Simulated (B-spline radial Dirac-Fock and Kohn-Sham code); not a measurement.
## Electron-impact ionisation of Pt⁺

System: platinum as Pt⁺, [Xe] 4f14 5d9.

Input file task.json (cfg lists n, l and occupation; rrms is the nuclear radius in fm):

```json
{"items": [{
  "Z": 78,
  "q": 1,
  "cfg": [[1, 0, 2], [2, 0, 2], [2, 1, 6], [3, 0, 2], [3, 1, 6], [3, 2, 10], [4, 0, 2], [4, 1, 6], [4, 2, 10], [4, 3, 14], [5, 0, 2], [5, 1, 6], [5, 2, 9]],
  "A": 195,
  "rrms": 5.427,
  "do": "impact",
  "T": [10.0, 15.0, 20.0, 30.0, 40.0, 50.0, 70.0, 100.0, 150.0, 200.0, 300.0, 500.0, 1000.0, 2000.0, 3000.0, 5000.0, 10000.0, 15000.0, 20000.0, 30000.0, 50000.0, 100000.0, 200000.0, 300000.0, 1000000.0],
  "ie": 18.56
}]}
```

Command: `python xray2_run.py task.json out`

Method: the relativistic binary-encounter-Bethe (RBEB) model with Dirac-Fock orbital kinetic energies; direct ionisation only. Computed with a radial atomic solver. For shells bound by less than 100 eV the term U + B of the denominator is divided by n when n is 3 or more, and by 2 for n = 1, 2 in singly charged ions. Excitation-autoionisation and multiple ionisation are left out; it is a semi-empirical estimate, least reliable for totals near the maximum.

Orbital inputs (open shells are filled statistically over j, and the NIST value is set on the highest orbital of the configuration average):

| subshell | N | B (eV) | source of B | U (eV) |
| --- | --- | --- | --- | --- |
| 1s | 2 | 78917.0 | Dirac-Fock −ε | 108441.3 |
| 2s | 2 | 14013.4 | Dirac-Fock −ε | 25760.7 |
| 2p1/2 | 2 | 13403.2 | Dirac-Fock −ε | 25602.2 |
| 2p3/2 | 4 | 11671.1 | Dirac-Fock −ε | 18996.3 |
| 3s | 2 | 3364.2 | Dirac-Fock −ε | 8188.0 |
| 3p1/2 | 2 | 3091.8 | Dirac-Fock −ε | 8033.9 |
| 3p3/2 | 4 | 2705.7 | Dirac-Fock −ε | 6421.2 |
| 3d3/2 | 4 | 2258.2 | Dirac-Fock −ε | 6233.1 |
| 3d5/2 | 6 | 2175.8 | Dirac-Fock −ε | 5886.8 |
| 4s | 2 | 764.9 | Dirac-Fock −ε | 2618.0 |
| 4p1/2 | 2 | 648.4 | Dirac-Fock −ε | 2487.2 |
| 4p3/2 | 4 | 555.4 | Dirac-Fock −ε | 2032.2 |
| 4d3/2 | 4 | 364.5 | Dirac-Fock −ε | 1804.4 |
| 4d5/2 | 6 | 346.9 | Dirac-Fock −ε | 1704.6 |
| 4f5/2 | 6 | 101.2 | Dirac-Fock −ε | 1309.4 |
| 4f7/2 | 8 | 97.53 | Dirac-Fock −ε | 1276.1 |
| 5s | 2 | 128.1 | Dirac-Fock −ε | 587.9 |
| 5p1/2 | 2 | 88.98 | Dirac-Fock −ε | 498.1 |
| 5p3/2 | 4 | 73.44 | Dirac-Fock −ε | 394.4 |
| 5d3/2 | 3.6 | 20.06 | NIST ionisation energy + computed splitting | 214.2 |
| 5d5/2 | 5.4 | 18.56 | NIST ionisation energy | 193.3 |

Inner-shell cross sections in barn (the model is not trusted for the total of d- and f-block atoms):

| T (eV) | K | L1 | L2 | L3 | M4 | M5 |
| --- | --- | --- | --- | --- | --- | --- |
| 3000 | – | – | – | – | 1880 | 3500 |
| 5000 | – | – | – | – | 5290 | 8950 |
| 10000 | – | – | – | – | 7580 | 12400 |
| 15000 | – | 6.05 | 11.2 | 76.9 | 7610 | 12300 |
| 20000 | – | 37.0 | 45.2 | 172 | 7230 | 11600 |
| 30000 | – | 77.9 | 88.1 | 275 | 6360 | 10200 |
| 50000 | – | 109 | 119 | 337 | 5100 | 8090 |
| 100000 | 0.732 | 118 | 127 | 333 | 3620 | 5710 |
| 200000 | 3.40 | 109 | 116 | 294 | 2640 | 4150 |
| 300000 | 4.72 | 104 | 110 | 275 | 2290 | 3590 |
| 1e+06 | 8.37 | 104 | 110 | 267 | 1930 | 3030 |
